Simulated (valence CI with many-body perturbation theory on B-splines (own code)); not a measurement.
E1 transitions of Lr²²⁺

Method: valence CI with perturbative core correlation (CI+MBPT): three valence electrons over a frozen Dirac-Fock core [Xe] 4f14 5d10, a basis of 8 s, 8 p, 9 d, 9 f, 6 g, 3 h, 2 i functions for each j, with the one-electron correlation potential Σ1 (screened to all orders), the two-electron term Σ2, the three-electron term Σ3, Breit, model QED; selected single and double excitations, second order for the rest (own B-spline code, finite nucleus).

No measured spectrum was set against this ion. As an estimate, terms of the open shell hold to a few per cent of their energy, and close levels can change places; configurations with another count of f electrons can be misplaced by thousands of cm⁻¹. Core correlation moves these levels by up to 12000 cm⁻¹, and in measured spectra 5 to 20 % of such shifts remained as error; rates that hang on mixing are uncertain with them.

Lines 151 to 200 of 224 in falling wavelength, among levels below 306810 cm⁻¹, chosen from the strongest by gf and those to the six lowest levels. Wavelengths and rates use the calculated energies, so an error of 3000 cm⁻¹ moves a line at 676.3 Å by 2 % and its rate by three times that or more. Electric multipoles are in the length gauge, E1 and E2 with the static RPA response of the core. Weak lines are less certain than strong ones. Lines between different terms over intervals too small for the method are left out, as are lines whose strength nearly cancels. The highest levels of a list are the least certain.

Levels are named by their leading jj configuration (3d3/2^4 stands for four electrons in 3d with j = 3/2), which in mixed levels can hold well under half, so a name can repeat and another be missing. Letters in brackets count levels of one name in rising energy.

```csv
λ vac (Å),Upper,Lower,A (s⁻¹),S (a.u.)
676.3,(5f5/2 5f7/2^2) J=7/2 [a],(5f5/2 5f7/2 6s) J=7/2 [a],1.18e+05,1.44e-04
676.3,(5f5/2^2 5f7/2) J=9/2 [a],(5f5/2^2 6s) J=7/2,4.08e+04,6.22e-05
674.5,(5f5/2 5f7/2^2) J=11/2 [b],(5f5/2 5f7/2 6s) J=13/2,9.72e+04,1.77e-04
672.8,(5f5/2^2 5f7/2) J=7/2 [a],(5f5/2^2 6s) J=9/2,8.80e+01,1.06e-07
672.7,(5f5/2 5f7/2^2) J=5/2 [a],(5f5/2 5f7/2 6s) J=5/2 [a],1.36e+05,1.22e-04
671.2,(5f5/2 5f7/2^2) J=7/2 [a],(5f5/2 5f7/2 6s) J=9/2 [a],1.58e+05,1.89e-04
666.3,(5f5/2 5f7/2^2) J=9/2 [b],(5f5/2 5f7/2 6s) J=7/2 [b],1.66e+05,2.43e-04
664.0,(5f5/2 5f7/2^2) J=9/2 [a],(5f5/2 5f7/2 6s) J=11/2 [a],1.07e+05,1.54e-04
660.6,(5f5/2 5f7/2^2) J=5/2 [b],(5f5/2 5f7/2 6s) J=5/2 [b],1.41e+05,1.21e-04
659.8,(5f5/2 5f7/2^2) J=5/2 [b],(5f5/2 5f7/2 6s) J=3/2 [a],4.18e+05,3.55e-04
659.7,(5f5/2 5f7/2^2) J=7/2 [b],(5f5/2 5f7/2 6s) J=7/2 [b],1.67e+05,1.90e-04
656.8,(5f5/2 5f7/2^2) J=13/2 [b],(5f5/2 5f7/2 6s) J=13/2,1.23e+05,2.40e-04
651.6,(5f5/2 5f7/2^2) J=7/2 [b],(5f5/2 5f7/2 6s) J=5/2 [a],2.15e+05,2.35e-04
650.6,(5f5/2 5f7/2^2) J=9/2 [b],(5f5/2 5f7/2 6s) J=9/2 [b],9.09e+05,1.24e-03
650.0,(5f5/2^2 5f7/2) J=3/2 [b],(5f5/2^2 6s) J=5/2,1.87e+06,1.01e-03
649.4,(5f5/2 5f7/2^2) J=1/2,(5f5/2^2 6s) J=1/2,3.82e+06,1.03e-03
648.1,(5f5/2^2 5f7/2) J=5/2 [a],(5f5/2^2 6s) J=7/2,2.65e+04,2.14e-05
648.1,(5f5/2^2 5f7/2) J=5/2 [b],(5f5/2^2 6s) J=5/2,1.50e+03,1.21e-06
648.0,(5f5/2 5f7/2 6s) J=3/2 [b],(5f5/2 6s^2) J=5/2,1.04e+06,5.58e-04
644.3,(5f5/2 5f7/2^2) J=7/2 [b],(5f5/2 5f7/2 6s) J=9/2 [b],7.48e+05,7.90e-04
643.2,(5f5/2 5f7/2^2) J=11/2 [b],(5f5/2 5f7/2 6s) J=9/2 [b],1.04e+06,1.65e-03
640.5,(5f5/2^2 5f7/2) J=7/2 [a],(5f5/2^2 6s) J=7/2,1.84e+04,1.91e-05
639.2,(5f5/2^2 5f7/2) J=7/2 [b],(5f5/2^2 6s) J=9/2,9.76e+04,1.01e-04
626.7,(5f5/2^2 5f7/2) J=1/2,(5f5/2^2 6s) J=3/2,3.87e+05,9.39e-05
626.3,(5f5/2^2 5f7/2) J=3/2 [b],(5f5/2^2 6s) J=3/2,1.61e+05,7.80e-05
624.9,(5f5/2 5f7/2^2) J=3/2 [b],(5f5/2 5f7/2 6s) J=5/2 [a],1.16e+06,5.58e-04
624.5,(5f5/2^2 5f7/2) J=5/2 [b],(5f5/2^2 6s) J=3/2,5.65e+03,4.08e-06
611.0,(5f5/2 5f7/2^2) J=7/2 [b],(5f5/2 5f7/2 6s) J=9/2 [a],3.55e+05,3.19e-04
610.0,(5f5/2^2 5f7/2) J=7/2 [b],(5f5/2^2 6s) J=7/2,5.33e+03,4.78e-06
610.0,(5f5/2 5f7/2^2) J=11/2 [b],(5f5/2 5f7/2 6s) J=9/2 [a],6.13e+05,8.24e-04
607.9,(5f5/2^2 5f7/2) J=11/2 [b],(5f5/2^2 6s) J=9/2,7.12e+04,9.47e-05
605.4,(5f7/2^3) J=15/2,(5f5/2 5f7/2 6s) J=13/2,5.40e+04,9.46e-05
604.2,(5f5/2 5f7/2^2) J=5/2 [b],(5f5/2 5f7/2 6s) J=5/2 [a],2.85e+05,1.86e-04
597.0,(5f5/2 5f7/2^2) J=11/2 [b],(5f5/2 5f7/2 6s) J=11/2 [a],4.00e+05,5.04e-04
595.0,(5f5/2^2 5f7/2) J=9/2 [b],(5f5/2^2 6s) J=9/2,3.18e+05,3.30e-04
590.3,(5f5/2 5f7/2^2) J=7/2 [a],(5f5/2^2 6s) J=5/2,1.24e+05,1.01e-04
588.9,(5f7/2^3) J=9/2,(5f5/2 5f7/2 6s) J=7/2 [b],3.21e+05,3.24e-04
584.9,(5f7/2^2 6s) J=7/2,(5f5/2 6s^2) J=5/2,2.74e+05,2.16e-04
579.9,(5f5/2^2 5f7/2) J=5/2 [b],(5f5/2^2 6s) J=7/2,3.42e+04,1.97e-05
578.4,(5f5/2 5f7/2^2) J=3/2 [a],(5f5/2^2 6s) J=5/2,2.05e+05,7.82e-05
576.7,(5f7/2^3) J=9/2,(5f5/2 5f7/2 6s) J=9/2 [b],1.06e+05,9.99e-05
569.6,(5f5/2^2 5f7/2) J=9/2 [b],(5f5/2^2 6s) J=7/2,1.52e+05,1.39e-04
561.5,(5f5/2 5f7/2^2) J=9/2 [a],(5f5/2^2 6s) J=9/2,1.91e+05,1.66e-04
559.5,(5f5/2 5f7/2^2) J=3/2 [a],(5f5/2^2 6s) J=3/2,1.74e+05,6.00e-05
557.8,(5f5/2 5f7/2^2) J=5/2 [a],(5f5/2^2 6s) J=5/2,4.75e+05,2.44e-04
555.4,(5f5/2 5f7/2^2) J=7/2 [a],(5f5/2^2 6s) J=9/2,7.29e+05,4.93e-04
552.2,(5f7/2^2 6s) J=5/2,(5f5/2 6s^2) J=5/2,8.26e+05,4.12e-04
548.3,(5f5/2 5f7/2^2) J=11/2 [a],(5f5/2^2 6s) J=9/2,1.24e+04,1.21e-05
543.2,(5f5/2 5f7/2^2) J=7/2 [b],(5f5/2^2 6s) J=5/2,5.18e+03,3.28e-06
540.3,(5f5/2 5f7/2^2) J=5/2 [a],(5f5/2^2 6s) J=3/2,2.47e+04,1.15e-05
```

Cost: the calculation behind this took 3 min on one thread of Arm Neoverse V1. The host was shared with other jobs, which can slow a run.
